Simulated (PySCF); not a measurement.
A species of formula C4H7Al has this rotational fingerprint, computed with PySCF, PBE0-D3(BJ)/def2-SVP geometry optimisation, gas phase:

```
Rotational constants : A = 6981, B = 2797, C = 2273 MHz
Dipole components    : |μa| = 0.34 D, |μb| = 0.62 D, |μc| = 0.39 D
Inertial defect      : -30.77 u·Å²
κ                    : -0.78
```

Task: Which structure is it? (One computed conformer of each.)
A. `[AlH2:1][C@@H:2]1[C@H:3]2[CH2:4][C@@H:5]12` with H–Al1–C2–C3 -146° and 34°
B. `CC#[C][AlH][CH3]`
C. `[CH2:1]=[C:2]1[CH2:3][C@@H:4]1[AlH2:5]` with C3–C4–Al5–H 179° and -5°

Result: C. It is C=C1C[C@@H]1[AlH2], an asymmetric top, point group C1. The candidates at the same level (rigid rotor, commonest isotopes):

| SMILES | A (MHz) | B (MHz) | C (MHz) | μa (D) | μb (D) | μc (D) | Δ (u·Å²) | point group | rotor |
| --- | --- | --- | --- | --- | --- | --- | --- | --- | --- |
| CC#[C][AlH][CH3] | 14517 | 1401 | 1298 | 1.22 | 0.89 | 0.01 | -6.32 | – | near-prolate asymmetric top |
| C=C1C[C@@H]1[AlH2] | 6981 | 2797 | 2273 | 0.34 | 0.62 | 0.39 | -30.77 | C1 | asymmetric top |
| [AlH2][C@@H]1[C@H]2C[C@@H]12 | 15112 | 2212 | 2207 | 0.58 | 0.00 | 0.47 | -32.91 | Cs | – |

`CC#[C][AlH][CH3]` has A 108 % too high; `[AlH2][C@@H]1[C@H]2C[C@@H]12` has A 116 % too high. No structure here is proved a minimum.

Cost: 3 timed runs behind this (PBE0-D3(BJ)/def2-SVP geometry optimisation; inputs of 12 atoms) needed 22 to 43 s of wall time each, on one thread of Arm Neoverse V1 or Arm Neoverse V2. The hosts were shared, so the times are rough.
